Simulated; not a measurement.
Reactions of C$_{3}$H$_{9}$AlO, SMILES `C[CH](C)[AlH][OH]`.

Calculated with an electronic-structure code (gas phase, PBE0-D4/def2-TZVP geometries, no zero-point term in ΔE). CBS: MP2 limit from def2 TZ/QZ plus the TZ coupled-cluster correction, frozen cores. This one scheme is used for every species, atoms too. Functionals use def2-TZVPP. No spin–orbit coupling; open shells (•) take unrestricted orbitals. Spin–orbit coupling would lower the free atoms: a little for Al, C, O. def2 core potentials past Kr. Bonds to In, Se, Ti are less sure, by a few kJ/mol each and by 10 to 20 or more in all where they break to atoms, as the def2 sets lack core-valence functions. Scalar relativity is left out up to krypton. Each species was taken in one conformer, which may not be the lowest. Close contacts that the SMILES don't draw, and that count in the energies: F···Al 2.04 Å in `[OH][AlH][S]BF`.

```json
{"reaction": "`C[CH](C)[AlH][OH]` + CH₃NH₂ → `C[NH][AlH][OH]` + `CCC`", "r2SCAN-D4 (kJ/mol)": "-116", "B2PLYP (kJ/mol)": "-119", "MP2/CBS(def2) (kJ/mol)": "-116"}
{"reaction": "`C[CH](C)[AlH][OH]` + `CO[SiH2]F` → `[OH][AlH][CH2]O[SiH2]F` + `CCC`", "r2SCAN-D4 (kJ/mol)": "-3", "B2PLYP (kJ/mol)": "-1", "MP2/CBS(def2) (kJ/mol)": "2"}
{"reaction": "`C[CH](C)[AlH][OH]` + `FBS` → `[OH][AlH][S]BF` + `CCC`", "r2SCAN-D4 (kJ/mol)": "-153", "B2PLYP (kJ/mol)": "-147", "MP2/CBS(def2) (kJ/mol)": "-158"}
{"reaction": "`C[CH](C)[AlH][OH]` + HCl → `C[CH](C)[AlH][Cl]` + H₂O", "r2SCAN-D4 (kJ/mol)": "-31", "B2PLYP (kJ/mol)": "-27", "MP2/CBS(def2) (kJ/mol)": "-36"}
{"reaction": "`C[CH](C)[AlH][OH]` + H₂S → `C[CH](C)[AlH][SH]` + H₂O", "r2SCAN-D4 (kJ/mol)": "17", "B2PLYP (kJ/mol)": "25", "MP2/CBS(def2) (kJ/mol)": "13"}
{"reaction": "`C[CH](C)[AlH][OH]` + `[OH][Ti]([F])([F])[SeH]` → `C[O][Ti]([F])([F])[SeH]` + `C[CH2][AlH][OH]`", "r2SCAN-D4 (kJ/mol)": "24", "B2PLYP (kJ/mol)": "18", "MP2/CBS(def2) (kJ/mol)": "30"}
{"reaction": "`C[CH](C)[AlH][OH]` + H₂S → `[OH][AlH][SH]` + `CCC`", "r2SCAN-D4 (kJ/mol)": "-143", "B2PLYP (kJ/mol)": "-142", "MP2/CBS(def2) (kJ/mol)": "-142"}
{"reaction": "`C[CH](C)[AlH][OH]` → Al• + 3 C• + 9 H• + O•", "r2SCAN-D4 (kJ/mol)": "5254", "B2PLYP (kJ/mol)": "5192", "MP2/CBS(def2) (kJ/mol)": "5313"}
{"reaction": "`C[CH](C)[AlH][OH]` + `NC(O)O` → `CNC(O)O` + `C[CH2][AlH][OH]`", "r2SCAN-D4 (kJ/mol)": "26", "B2PLYP (kJ/mol)": "26", "MP2/CBS(def2) (kJ/mol)": "31"}
{"reaction": "`C[CH](C)[AlH][OH]` + `[OH][InH][F]` → `CC(C)[O][InH][F]` + `[OH][AlH2]`", "r2SCAN-D4 (kJ/mol)": "46", "B2PLYP (kJ/mol)": "48", "MP2/CBS(def2) (kJ/mol)": "52"}
```

(1) Give the CCSD(T)/CBS values in the same order. (Best estimate.)

Largest T1 diagnostic: 0.023, for `[OH][Ti]([F])([F])[SeH]`.

Answers

(1) The program gave: -114, 0, -153, -34, 15, 26, -139, 5254, 28, 46 kJ/mol.

Wall times of runs on species here (2 to 14 atoms): PBE0-D4/def2-TZVPP single point (22 runs), 0.2 to 9 s each on 2 to 4 threads, plus one NVIDIA H100 GPU for 3 of the runs; r2SCAN-D4/def2-TZVPP single point (22 runs), 0.45 to 11 s each on 2 to 4 threads, plus one NVIDIA H100 GPU for 3 of the runs; CCSD(T)/def2-TZVPP single point (22 runs), 0.25 s to 15 min each on 2 to 4 threads, plus one NVIDIA H100 GPU for 5 of the runs; PBE0-D4/def2-TZVP relaxation (22 runs), 0.6 s to 2.1 min each on 2 to 4 threads, plus one NVIDIA H100 GPU for 4 of the runs; PBE0-D4/def2-TZVP vibrational analysis (16 runs), 0.8 s to 4.6 min each on 2 to 4 threads. They ran on various AMD EPYC and Arm Neoverse processors (where recorded). Some hosts and some GPUs were shared, and the program was a development build.
